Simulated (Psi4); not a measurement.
Psi4 was given this input:
```
memory 2 GB

molecule mol {
-1 1
O     0.000000    0.311463    1.009260
C     0.000000    0.311463   -0.210855
H     0.000000   -0.622927   -0.798405
}

set {
  basis 6-311g**
  reference rks
}

energy('r2scan')
print_variables()
```

**Question.** What does this run give for the number of basis functions, total energy, nuclear repulsion energy?

**Answer.** 
```
Item                              Result
-------------------------  -------------
number of basis functions             42
total energy               -3096.3485 eV
nuclear repulsion energy      25.7751 Eh
```

A gas-phase anion may not be bound at this level; its values then depend on the basis.
